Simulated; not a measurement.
```yaml
crystal:
  periodic: [false, false, false]
  atoms:
    - {symbol: C, position_ang: [0.922978, -0.071320, -2.180374]}
    - {symbol: N, position_ang: [1.063074, -0.209804, -0.755813]}
    - {symbol: C, position_ang: [2.090383, -1.084367, -0.257862]}
    - {symbol: C, position_ang: [-0.005331, 0.100603, 0.056512]}
    - {symbol: C, position_ang: [-1.137216, 0.760557, -0.448700]}
    - {symbol: C, position_ang: [-2.191775, 1.096871, 0.381368]}
    - {symbol: C, position_ang: [-2.170381, 0.785355, 1.732051]}
    - {symbol: C, position_ang: [-1.064752, 0.118928, 2.237313]}
    - {symbol: C, position_ang: [-0.000973, -0.225332, 1.422403]}
    - {symbol: H, position_ang: [0.700520, 0.963478, -2.456117]}
    - {symbol: H, position_ang: [0.130086, -0.709821, -2.597101]}
    - {symbol: H, position_ang: [1.863687, -0.340672, -2.658607]}
    - {symbol: H, position_ang: [2.857705, -1.203478, -1.021551]}
    - {symbol: H, position_ang: [1.711792, -2.082379, 0.007951]}
    - {symbol: H, position_ang: [2.573334, -0.661540, 0.627751]}
    - {symbol: H, position_ang: [-1.198150, 1.014251, -1.498031]}
    - {symbol: H, position_ang: [-3.048636, 1.608429, -0.043513]}
    - {symbol: H, position_ang: [-3.000733, 1.049140, 2.375280]}
    - {symbol: H, position_ang: [-1.025412, -0.146917, 3.288123]}
    - {symbol: H, position_ang: [0.838099, -0.752482, 1.855117]}
basis:
  gaussian: {orbitals: "6-31G*", fitting: {mean_field: def2-universal-jkfit}}
magnetization: {spin_polarized: true, initial_magnetization: 0}
hamiltonian: {xc: {name: RPBE}}
output: {forces: true}
```

```sh
$ dft run in.yaml --threads 2 --pin off --events-out ev --progress --plain --max-ram 22528MiB --backend cpu
```

It prints (some lines left out):

```
Functional definition: RPBE
875 factors; integrals over basis functions are off by at most 5.4e-2 eV
mean field evaluation 1: about -9952.4572 eV, gradient 5.1e1 eV
mean field evaluation 2: about -9942.1094 eV, gradient 6.7e1 eV
mean field evaluation 4: about -9965.5585 eV, gradient 4.6e0 eV
mean field evaluation 8: about -9965.6330 eV, gradient 2.1e-1 eV
mean field evaluation 16: about -9965.6333 eV, gradient 3.5e-5 eV
mean field -9965.63325063 eV, -366.2302670118 hartree, gradient 3.5e-5 eV, S^2 0.000000; 0 other end points of the search recorded, 0 dependent functions left out
reference -9965.63327984 eV, -366.2302680851 hartree; 33, 33 occupied and 124, 124 virtual orbitals, 875 factors
Total energy: -9965.63327984 eV, -366.2302680851 hartree
Atom 0 at     0.922978    -0.071320    -2.180374 Å, force     0.019080     0.004989    -0.374671 eV/Å
Atom 1 at     1.063074    -0.209804    -0.755813 Å, force     0.323099     0.140830    -0.122187 eV/Å
Atom 2 at     2.090383    -1.084367    -0.257862 Å, force     0.288776    -0.229193     0.069544 eV/Å
Atom 3 at    -0.005331     0.100603     0.056512 Å, force     0.033940     0.006626    -0.017380 eV/Å
Atom 4 at    -1.137216     0.760557    -0.448700 Å, force    -0.082384     0.158955    -0.532079 eV/Å
Atom 5 at    -2.191775     1.096871     0.381368 Å, force    -0.487876     0.299399    -0.232603 eV/Å
Atom 6 at    -2.170381     0.785355     1.732051 Å, force    -0.487757     0.158207     0.379440 eV/Å
Atom 7 at    -1.064752     0.118928     2.237313 Å, force     0.019251    -0.139509     0.601659 eV/Å
Atom 8 at    -0.000973    -0.225332     1.422403 Å, force     0.408727    -0.267358     0.277151 eV/Å
Atom 9 at     0.700520     0.963478    -2.456117 Å, force    -0.066501     0.374774    -0.131549 eV/Å
Atom 10 at     0.130086    -0.709821    -2.597101 Å, force    -0.282679    -0.224187    -0.196842 eV/Å
Atom 11 at     1.863687    -0.340672    -2.658607 Å, force     0.326751    -0.085417    -0.218642 eV/Å
Atom 12 at     2.857705    -1.203478    -1.021551 Å, force     0.308410    -0.069675    -0.248735 eV/Å
Atom 13 at     1.711792    -2.082379     0.007951 Å, force    -0.097884    -0.384542     0.107332 eV/Å
Atom 14 at     2.573334    -0.661540     0.627751 Å, force     0.205913     0.138427     0.317159 eV/Å
Atom 15 at    -1.198150     1.014251    -1.498031 Å, force    -0.061001     0.106956    -0.370705 eV/Å
Atom 16 at    -3.048636     1.608429    -0.043513 Å, force    -0.336298     0.202280    -0.170610 eV/Å
Atom 17 at    -3.000733     1.049140     2.375280 Å, force    -0.331457     0.104681     0.256418 eV/Å
Atom 18 at    -1.025412    -0.146917     3.288123 Å, force     0.018569    -0.106138     0.414197 eV/Å
Atom 19 at     0.838099    -0.752482     1.855117 Å, force     0.281323    -0.190105     0.193102 eV/Å
Dipole moment:     0.294988    -0.151375    -0.258890 e Å
```

Hardware: 2 threads of an AMD EPYC 7R13 on a shared host. Wall time 5.5 s, peak host memory 1 GiB.
